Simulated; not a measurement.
All-electron atom: the dubnium ion Db30+ in [Xe] 4f14 5d5 6s2 (not the ground configuration). Calculated with a radial shooting solver on a logarithmic mesh with Libxc functionals: scalar-relativistic Kohn-Sham, LDA (Slater exchange, Perdew-Wang correlation), spin-polarised, spherical densities, finite nucleus; open shells are filled with parallel spins first (spin-orbit coupling, left out, can overturn this in heavy ions); Fermi nuclear charge, rms radius 5.96 fm (estimated from 0.836 A^(1/3) + 0.57 fm).

Radial electron density D(r) = 4 pi r^2 rho(r):

```
   r/bohr * D(r) (the largest magnitude, 213, reaches the edge; | marks zero)
0.0004774 |    *
0.0006267 |      *
0.0008225 |         *
  0.00108 |            *
 0.001429 |                *
 0.001875 |                     *
 0.002461 |                           *
  0.00323 |                                *
  0.00424 |                                     *
 0.005566 |                                        *
 0.007306 |                                        *
 0.009589 |                                     *
  0.01269 |                                   *
  0.01665 |                                    *
  0.02186 |                                           *
  0.02869 |                                                    *
  0.03766 |                                                      *
  0.04943 |                                               *
  0.06489 |                                           *
  0.08517 |                                                   *
   0.1127 |                                                   *
   0.1479 |                                     *
   0.1942 |                                    *
   0.2548 |                                       *
   0.3345 |                         *
   0.4391 |             *
   0.5763 |         *
   0.7564 |    *
    1.001 |*
    1.314 *
    1.724 *
```

D(r) has 4 maxima, at r = 0.00633, 0.0345, 0.0992, 0.237 bohr, and minima at 0.0139, 0.0614, 0.171 bohr, inside which lie 1.80, 10.64, 30.08 electrons.

Time and hardware: the run behind this took 0.25 s of wall time on one thread (processor not recorded).
